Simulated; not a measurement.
Calculated with a radial shooting solver on a logarithmic mesh with Libxc functionals: scalar-relativistic Kohn-Sham, LDA (Slater exchange, Perdew-Wang correlation), spin-polarised, spherical densities, finite nucleus; open shells are filled with parallel spins first (spin-orbit coupling, left out, can overturn this in heavy ions); Fermi nuclear charge, rms radius of each element as measured or else 0.836 A^(1/3) + 0.57 fm. Response by self-consistent Sternheimer equations with the Hartree and adiabatic LDA kernel, the relativistic mass of each level held fixed and spin-orbit coupling left out. For heavy and open-shell atoms this level of theory can miss by tens of per cent. Rank Re2+, Cu, Mn+, Cs+, Po, Ir+, Nb (NIST ground configurations) by static dipole polarisability, largest first.

Answer. Nb 88.10, Po 48.35, Cu 39.11, Mn+ 26.26, Ir+ 23.75, Cs+ 16.22, Re2+ 12.39 bohr^3.

Cost: 7 timed runs behind this took 0.58 to 1.9 s of wall time each (median 1.2 s), on one thread (processor not recorded).
